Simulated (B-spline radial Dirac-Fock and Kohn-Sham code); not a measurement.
X-ray scattering factor of U⁴³⁺

System: the U⁴³⁺ ion in the configuration [Kr] 4d10 4f3.

Method: Dirac-Fock orbitals of the configuration average with a finite nucleus. Computed with an atomic code on a B-spline grid. f₀ is the Fourier transform of the spherical electron density, S the Waller-Hartree incoherent function, and s = sin θ/λ.

```tsv
s (Å⁻¹)	f₀	S
0	49.000	0.000
0.05	48.947	0.041
0.1	48.788	0.164
0.15	48.525	0.367
0.2	48.160	0.646
0.25	47.697	0.999
0.3	47.141	1.419
0.35	46.496	1.901
0.4	45.769	2.439
0.45	44.967	3.026
0.5	44.096	3.655
0.6	42.181	5.012
0.7	40.087	6.455
0.8	37.881	7.939
0.9	35.625	9.425
1	33.378	10.888
1.1	31.189	12.309
1.2	29.101	13.680
1.4	25.338	16.261
1.6	22.225	18.643
1.8	19.762	20.847
2	17.865	22.885
2.5	14.741	27.247
3	12.589	30.604
3.5	10.649	33.180
4	8.890	35.230
5	6.383	38.357
6	5.127	40.654
```

f₀ starts at the number of electrons, 49, and has fallen to half at s ≈ 1.45 Å⁻¹. The sum of ⟨r²⟩ over the electrons is 2.887 bohr².
